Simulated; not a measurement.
Task: The mean radii <r> (bohr) of the occupied orbitals of an atom or ion are listed with their occupations. Method: scalar-relativistic Kohn-Sham, LDA (Slater exchange, Perdew-Wang correlation), spin-unpolarised, spherical densities, point nucleus; computed with a radial shooting solver on a logarithmic mesh with Libxc functionals.

| orbital | occ. | <r> |
|---|---|---|
| 1s | 2 | 0.01409 |
| 2s | 2 | 0.05921 |
| 2p | 6 | 0.05488 |
| 3s | 2 | 0.1528 |
| 3p | 6 | 0.1566 |
| 3d | 10 | 0.1422 |
| 4s | 2 | 0.3318 |
| 4p | 6 | 0.3567 |
| 4d | 10 | 0.3709 |
| 4f | 14 | 0.3702 |
| 5s | 2 | 0.6966 |
| 5p | 6 | 0.7844 |
| 5d | 10 | 0.9277 |
| 6s | 2 | 1.513 |
| 6p | 6 | 1.808 |

Name the element and its charge.

Result: Z = 90, thorium, charge +4: Th4+ in [Rn]. The 1s radius gives Z: for a bare nucleus <r> = (2 gamma + 1)/(2Z) with gamma = sqrt(1 - (Z/c)^2), 0.01393 bohr for Z = 90, and screening makes it slightly larger (0.01409 here). The occupations add up to 86, and the charge is Z minus that.

Cost: the calculation behind this took 0.24 s of wall time on one thread (processor not recorded).
